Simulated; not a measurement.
The numbers below are computed, except where a source is named.
Lr20+, configuration [Hg] 5f3.

Level of theory: Dirac Kohn-Sham, exchange-only PBE, spin-unpolarised, spherical densities, finite nucleus; open shells fill j = l - 1/2 first; Fermi nuclear charge, rms radius 5.95 fm (estimated from 0.836 A^(1/3) + 0.57 fm) (a radial shooting solver on a logarithmic mesh with Libxc functionals).

Energy parts (Ry):
part                    energy
total              -75174.5171
kinetic             99042.2760
electron-nucleus  -197726.3998
Hartree             24648.7533
exchange            -1139.1466

Orbitals (lengths in bohr, moments of r in powers of bohr; r(max) is where P^2 peaks; r(90%) holds 90 % of the orbital's charge):
orbital  occ.  eigenvalue (Ry)      <r>       <r^4>  r(90%)    r(max)  small-component weight
1s1/2       2        -11297.78  0.01143   1.047e-07  0.0215  0.006496                1.67e-01
2s1/2       2        -2234.459  0.04705  0.00001332  0.0753   0.04045                4.03e-02
2p1/2       2        -2168.474  0.03733   7.272e-06  0.0643   0.02771                4.06e-02
2p3/2       4        -1666.499  0.04918  0.00001720  0.0801   0.03820                3.25e-02
3s1/2       2        -608.7393   0.1233   0.0004734   0.183    0.1151                1.40e-02
3p1/2       2        -577.5514   0.1149   0.0003906   0.175    0.1056                1.41e-02
3p3/2       4        -458.4931   0.1360   0.0007277   0.204    0.1261                1.16e-02
3d3/2       4        -409.5351   0.1165   0.0004468   0.181   0.09607                1.15e-02
3d5/2       6        -387.2236   0.1225   0.0005284   0.189    0.1013                1.10e-02
4s1/2       2        -189.1339   0.2652    0.009061   0.380    0.2548                5.34e-03
4p1/2       2        -174.4017   0.2616    0.008919   0.379    0.2496                5.25e-03
4p3/2       4        -141.5094   0.3011     0.01536   0.434    0.2879                4.32e-03
4d3/2       4        -118.3487   0.2938     0.01504   0.434    0.2741                4.10e-03
4d5/2       6        -112.6027   0.3048     0.01728   0.449    0.2844                3.90e-03
4f5/2       6        -82.16180   0.2855     0.01522   0.437    0.2355                3.56e-03
4f7/2       8        -80.52791   0.2907     0.01623   0.444    0.2399                3.47e-03
5s1/2       2        -68.80659   0.5280      0.1338   0.742    0.5122                1.96e-03
5p1/2       2        -62.49074   0.5394      0.1488   0.763    0.5200                1.87e-03
5p3/2       4        -53.25954   0.6120      0.2437   0.862    0.5912                1.54e-03
5d3/2       4        -43.79160   0.6469      0.3165   0.924    0.6152                1.35e-03
5d5/2       6        -42.32038   0.6674      0.3571   0.952    0.6354                1.29e-03
5f5/2       3        -31.00809   0.7434      0.5894    1.09    0.6848                9.98e-04
5f7/2       0        -30.67107   0.7530      0.6185    1.10    0.6944                9.77e-04
6s1/2       2        -32.68711   0.9780       1.499    1.35    0.9684                7.67e-04

The highest occupied level is 5f5/2 at -421.89 eV. The electron density at the nucleus is 1.575e+07 e/bohr^3. The density falls to 0.001 e/bohr^3 at r = 1.91 bohr. Summed over all electrons, <r^2> = 15.31 bohr^2, which gives a Langevin (diamagnetic) susceptibility term of -12.1 x 10^-6 cm^3/mol.

Time and hardware: the run behind this needed 0.16 s (wall time) on one thread (processor not recorded).
